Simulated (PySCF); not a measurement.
**Structure elucidation problem**

An unknown has the formula C$_{3}$H$_{9}$O$_{4}$P. Its calculated NMR data are:

¹H NMR (500 MHz, computed): δ 3.93 (m, 9H).

¹³C{¹H} NMR (computed): δ 54.4 (CH3).

[PySCF 2.14.0 with density-fitted response routines: σ from GIAO-PBE0/pcSseg-1; GFN2-xTB structure; one computed conformer; gas phase; fast rotation and ring inversion assumed for equivalent nuclei; non-relativistic Hamiltonian]

Referencing at the same level of theory: TMS for ¹H (31.72 ppm), ¹³C (186.93 ppm).

**Question.** Deduce the structure.

**Answer.** 
- 1 carbon signal for 3 carbons: some carbons are equivalent by symmetry or fast rotation.
- Carbon types of the structure: 3 × CH3, which accounts for all hydrogens.
- δC 54.4: methyl carbon bonded to O; deshielded by the electronegative neighbour.
- δH 3.93: hydrogen on a methyl carbon bonded to O; its carbon carries O, an electronegative neighbour.

These data were computed for trimethyl phosphate (COP(=O)(OC)OC).

This is the structure that produced the data.

Splittings by ³¹P in the carbon and heteronuclear signals aren't shown, as no couplings were computed. Shifts are as computed. Against solution values, carbons near 30 ppm lie about +3 ppm off and those near 130 ppm about +5 ppm. Of 1211 compounds with measured shifts, 218 miss one by over three times the rms of a fit or turn the order of signals round; such compounds aren't used in these exercises.

The PBE0/pcSseg-1 NMR shielding run behind this (17 atoms in its input) took 46 s of wall time on one thread (processor not recorded).
